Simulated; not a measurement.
Relaxation of ZrF2(OH)2 (start shape: seesaw, trans O/O). Method: PBE0-D3(BJ)/def2-TZVP with def2 ECPs, restricted.

Input:
```yaml
crystal:
  periodic: [false, false, false]
  atoms:
    - { symbol: Zr, position_ang: [-0.1715, -0.2971, 0.0] }
    - { symbol: O, position_ang: [-0.1715, -0.2971, 2.4946] }
    - { symbol: H, position_ang: [-1.0506, -0.2971, 2.9045] }
    - { symbol: O, position_ang: [-0.1715, -0.2971, -2.4946] }
    - { symbol: H, position_ang: [0.7076, -0.2971, -2.9045] }
    - { symbol: F, position_ang: [2.2299, -0.2971, 0.0] }
    - { symbol: F, position_ang: [-1.3722, 1.7826, 0.0] }
basis:
  gaussian: { orbitals: def2-TZVP }
hamiltonian:
  xc: pbe0
  dispersion: d3bj
magnetization:
  spin_polarized: false
relax:
  f_tol: 0.004
  max_steps: 150
  escape_saddle: false
```

Output:

```
[...]
relax step  10: F+E_penalty+E_count = -10843.68025942 eV  Δ(F+E_penalty+E_count) = -1.611e-3 eV  max|allowed force component| = 6.669e-1 eV/Å  Δτ_max = 0.0172 Å  (31 SCF iters, accepted)
these checks for a lower state are left out or cut short: starts, cluster_reference, orbital_swaps, neighbouring_geometries, increment
integrals: 0.09 GiB planned
1101 factors; their error is unknown
mean field: 0.73 GiB planned
mean field evaluation 96: about -10843.4786 eV, gradient 3.4e-3 eV
mean field -10843.53751940 eV, -398.4926538241 hartree, gradient 8.8e-6 eV, S^2 0.000000; 0 other end points of the search recorded, 0 dependent functions left out
the calculation of the forces begins
reference -10843.53758328 eV, -398.4926561718 hartree; 24, 24 occupied and 152, 152 virtual orbitals, 1101 factors
relax step  11: F+E_penalty+E_count = -10843.63160520 eV  Δ(F+E_penalty+E_count) = +4.865e-2 eV  max|allowed force component| = 2.205e0 eV/Å  Δτ_max = 0.1951 Å  (36 SCF iters, rejected (line search))
these checks for a lower state are left out or cut short: starts, cluster_reference, orbital_swaps, neighbouring_geometries, increment
integrals: 0.09 GiB planned
1101 factors; their error is unknown
mean field: 0.73 GiB planned
mean field -10843.60917904 eV, -398.4952872675 hartree, gradient 1.3e-5 eV, S^2 0.000000; 0 other end points of the search recorded, 0 dependent functions left out
the calculation of the forces begins
reference -10843.60924234 eV, -398.4952895938 hartree; 24, 24 occupied and 152, 152 virtual orbitals, 1101 factors
relax step  12: F+E_penalty+E_count = -10843.70352359 eV  Δ(F+E_penalty+E_count) = -2.326e-2 eV  max|allowed force component| = 2.101e-1 eV/Å  Δτ_max = 0.0941 Å  (29 SCF iters, accepted)
these checks for a lower state are left out or cut short: starts, cluster_reference, orbital_swaps, neighbouring_geometries, increment
integrals: 0.09 GiB planned
1101 factors; their error is unknown
mean field: 0.73 GiB planned
mean field -10843.60449112 eV, -398.4951149896 hartree, gradient 1.8e-5 eV, S^2 0.000000; 0 other end points of the search recorded, 0 dependent functions left out
the calculation of the forces begins
reference -10843.60455501 eV, -398.4951173375 hartree; 24, 24 occupied and 152, 152 virtual orbitals, 1101 factors
relax step  13: F+E_penalty+E_count = -10843.69869699 eV  Δ(F+E_penalty+E_count) = +4.827e-3 eV  max|allowed force component| = 9.580e-1 eV/Å  Δτ_max = 0.0981 Å  (30 SCF iters, rejected (line search))
these checks for a lower state are left out or cut short: starts, cluster_reference, orbital_swaps, neighbouring_geometries, increment
integrals: 0.09 GiB planned
1101 factors; their error is unknown
mean field: 0.73 GiB planned
mean field -10843.61652529 eV, -398.4955572371 hartree, gradient 1.1e-5 eV, S^2 0.000000; 0 other end points of the search recorded, 0 dependent functions left out
the calculation of the forces begins
reference -10843.61658886 eV, -398.4955595732 hartree; 24, 24 occupied and 152, 152 virtual orbitals, 1101 factors
relax step  14: F+E_penalty+E_count = -10843.71085235 eV  Δ(F+E_penalty+E_count) = -7.329e-3 eV  max|allowed force component| = 5.439e-2 eV/Å  Δτ_max = 0.0490 Å  (29 SCF iters, accepted)
these checks for a lower state are left out or cut short: starts, cluster_reference, orbital_swaps, neighbouring_geometries, increment
integrals: 0.09 GiB planned
1101 factors; their error is unknown
mean field: 0.73 GiB planned
mean field evaluation 128: about -10843.6216 eV, gradient 1.0e-5 eV
mean field -10843.62155609 eV, -398.4957421156 hartree, gradient 1.0e-5 eV, S^2 0.000000; 0 other end points of the search recorded, 0 dependent functions left out
the calculation of the forces begins
reference -10843.62161988 eV, -398.4957444600 hartree; 24, 24 occupied and 152, 152 virtual orbitals, 1101 factors
relax step  15: F+E_penalty+E_count = -10843.71587460 eV  Δ(F+E_penalty+E_count) = -5.022e-3 eV  max|allowed force component| = 1.619e-1 eV/Å  Δτ_max = 0.0488 Å  (29 SCF iters, accepted)
these checks for a lower state are left out or cut short: starts, cluster_reference, orbital_swaps, neighbouring_geometries, increment
integrals: 0.09 GiB planned
1101 factors; their error is unknown
mean field: 0.73 GiB planned
mean field -10843.62711338 eV, -398.4959463423 hartree, gradient 1.0e-5 eV, S^2 0.000000; 0 other end points of the search recorded, 0 dependent functions left out
the calculation of the forces begins
reference -10843.62717736 eV, -398.4959486936 hartree; 24, 24 occupied and 152, 152 virtual orbitals, 1101 factors
relax step  16: F+E_penalty+E_count = -10843.72145934 eV  Δ(F+E_penalty+E_count) = -5.585e-3 eV  max|allowed force component| = 3.247e-2 eV/Å  Δτ_max = 0.0709 Å  (30 SCF iters, accepted)
these checks for a lower state are left out or cut short: starts, cluster_reference, orbital_swaps, neighbouring_geometries, increment
integrals: 0.09 GiB planned
1101 factors; their error is unknown
mean field: 0.73 GiB planned
mean field -10843.62808713 eV, -398.4959821269 hartree, gradient 9.6e-6 eV, S^2 0.000000; 0 other end points of the search recorded, 0 dependent functions left out
the calculation of the forces begins
reference -10843.62815116 eV, -398.4959844798 hartree; 24, 24 occupied and 152, 152 virtual orbitals, 1101 factors
relax step  17: F+E_penalty+E_count = -10843.72246553 eV  Δ(F+E_penalty+E_count) = -1.006e-3 eV  max|allowed force component| = 2.035e-2 eV/Å  Δτ_max = 0.0198 Å  (31 SCF iters, accepted)
these checks for a lower state are left out or cut short: starts, cluster_reference, orbital_swaps, neighbouring_geometries, increment
integrals: 0.09 GiB planned
1101 factors; their error is unknown
mean field: 0.73 GiB planned
mean field -10843.62932058 eV, -398.4960274555 hartree, gradient 9.9e-6 eV, S^2 0.000000; 0 other end points of the search recorded, 0 dependent functions left out
the calculation of the forces begins
reference -10843.62938468 eV, -398.4960298109 hartree; 24, 24 occupied and 152, 152 virtual orbitals, 1101 factors
relax step  18: F+E_penalty+E_count = -10843.72373101 eV  Δ(F+E_penalty+E_count) = -1.265e-3 eV  max|allowed force component| = 1.429e-2 eV/Å  Δτ_max = 0.0372 Å  (29 SCF iters, accepted)
these checks for a lower state are left out or cut short: starts, cluster_reference, orbital_swaps, neighbouring_geometries, increment
integrals: 0.09 GiB planned
1101 factors; their error is unknown
mean field: 0.73 GiB planned
mean field -10843.62958904 eV, -398.4960373209 hartree, gradient 1.0e-5 eV, S^2 0.000000; 0 other end points of the search recorded, 0 dependent functions left out
the calculation of the forces begins
reference -10843.62965322 eV, -398.4960396796 hartree; 24, 24 occupied and 152, 152 virtual orbitals, 1101 factors
relax step  19: F+E_penalty+E_count = -10843.72408832 eV  Δ(F+E_penalty+E_count) = -3.573e-4 eV  max|allowed force component| = 6.870e-2 eV/Å  Δτ_max = 0.0502 Å  (29 SCF iters, accepted)
these checks for a lower state are left out or cut short: starts, cluster_reference, orbital_swaps, neighbouring_geometries, increment
integrals: 0.09 GiB planned
1101 factors; their error is unknown
mean field: 0.73 GiB planned
mean field evaluation 160: about -10843.6297 eV, gradient 2.3e-1 eV
mean field -10843.62975073 eV, -398.4960432630 hartree, gradient 9.7e-6 eV, S^2 0.000000; 0 other end points of the search recorded, 0 dependent functions left out
the calculation of the forces begins
reference -10843.62981489 eV, -398.4960456209 hartree; 24, 24 occupied and 152, 152 virtual orbitals, 1101 factors
relax step  20: F+E_penalty+E_count = -10843.72423798 eV  Δ(F+E_penalty+E_count) = -1.497e-4 eV  max|allowed force component| = 2.447e-3 eV/Å  Δτ_max = 0.0068 Å  (32 SCF iters, accepted)
integrals: 0.09 GiB planned
1101 factors; their error is unknown
mean field: 0.73 GiB planned
mean field -10843.62975073 eV, -398.4960432630 hartree, gradient 4.3e-5 eV, S^2 0.000000; 1 other end points of the search recorded, 0 dependent functions left out
the calculation of the forces begins
reference -10843.62981489 eV, -398.4960456209 hartree; 24, 24 occupied and 152, 152 virtual orbitals, 1101 factors
Total energy: -10843.72430215 eV, -398.4995179635 hartree
Atom 0 at     0.235282     0.417850     0.039374 Å, force    -0.001339    -0.002447    -0.000134 eV/Å
Atom 1 at    -0.540976    -0.518768     1.511914 Å, force     0.000577     0.000853    -0.000676 eV/Å
Atom 2 at    -0.969664    -1.085072     2.146145 Å, force     0.000136     0.000345     0.000599 eV/Å
Atom 3 at    -0.038549    -0.509858    -1.607539 Å, force     0.000563     0.001035     0.000620 eV/Å
Atom 4 at    -0.243912    -1.070476    -2.349318 Å, force     0.000070     0.000133    -0.000515 eV/Å
Atom 5 at     2.113969     0.611311     0.342508 Å, force    -0.000159     0.000132     0.000066 eV/Å
Atom 6 at    -0.555950     2.155012    -0.083083 Å, force     0.000153    -0.000051     0.000040 eV/Å
Dipole moment:    -0.354498    -0.629845    -0.059849 e Å
```

Vibrations at the relaxed geometry, end of the output:

```
the calculation of the forces begins
reference -10843.62981606 eV, -398.4960456638 hartree; 24, 24 occupied and 152, 152 virtual orbitals, 1101 factors
Total energy: -10843.72430663 eV, -398.4995181282 hartree
Atom 0 at     0.235282     0.417850     0.039374 Å, force    -0.001382    -0.002587    -0.000130 eV/Å
Atom 1 at    -0.540976    -0.518768     1.511914 Å, force     0.000658     0.000943    -0.000714 eV/Å
Atom 2 at    -0.969664    -1.085071     2.146145 Å, force     0.000130     0.000349     0.000602 eV/Å
Atom 3 at    -0.038549    -0.509858    -1.607539 Å, force     0.000595     0.001129     0.000659 eV/Å
Atom 4 at    -0.243911    -1.070476    -2.349318 Å, force     0.000078     0.000134    -0.000514 eV/Å
Atom 5 at     2.113969     0.611312     0.342508 Å, force    -0.000204     0.000093     0.000068 eV/Å
Atom 6 at    -0.555951     2.155012    -0.083083 Å, force     0.000125    -0.000061     0.000028 eV/Å
Dipole moment:    -0.354498    -0.629845    -0.059848 e Å
Vibrations: 155.40 164.97 165.80 170.59 173.76 185.00 206.88 245.28 296.94 652.29 657.95 728.01 736.46 4006.26 4010.06 cm⁻¹, zero-point energy 0.778351 eV
```

Outcome: the intended bonds are there, in a shape that is tetrahedral; minimum. Bonds are judged by distance (1.2 times the sum of covalent radii, 1.32 for bridging hydrogen, 1.5 where pieces are held stiffly; atoms across a flat four-ring of two O, N, S or halogen bridges, and doubly bridged s-block atoms, are not joined).
